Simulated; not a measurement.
A made-up structure of CH₃B₂O, doublet:

B1  (0.144, 0.228, -1.136)
C2  (0.260, -0.248, 1.488)
B3  (-0.501, -0.131, 0.196)
O4  (0.987, -0.343, 2.693)
H5  (1.226, -0.192, -1.423)
H6  (-0.433, 0.943, -1.903)
H7  (-1.639, -0.279, 0.260)
(Å)

It is relaxed with PBE-D4/def2-SVP and then PBE0-D4/def2-TZVP. Atoms count as bonded within 1.22 times the sum of their covalent radii (H–H: 0.88 Å). The end point is not checked to be a true minimum.

(1) Does its bonding change? (Judge from chemistry; the calculation decides.)

## Answers

(1) Computed: No: no bond forms or breaks.

Where it ends: The first stage lowers the energy by 2.30 eV in 15 steps. It ends as CH₃B₂O ([BH2][BH][C][O]):
```
7
angstrom
B 0.2040 0.2529 -1.1126
C 0.2602 -0.3366 1.4555
B -0.6334 -0.0525 0.3068
O 1.0100 -0.5449 2.2877
H 1.4007 0.2352 -1.1653
H -0.3915 0.4994 -2.1212
H -1.8053 -0.0748 0.5255
```

Labels in which every atom is bracketed show which atoms are joined, not bond orders.

For scale, one of the runs: PBE0-D4/def2-TZVP relaxation, 142 basis functions, launched by `dft run in.yaml --threads 2 --pin off --events-out ev --progress --plain --max-ram 4352MiB`. Hardware: 2 CPU threads of an Arm Neoverse V2, shared host. Wall time about 33 s.
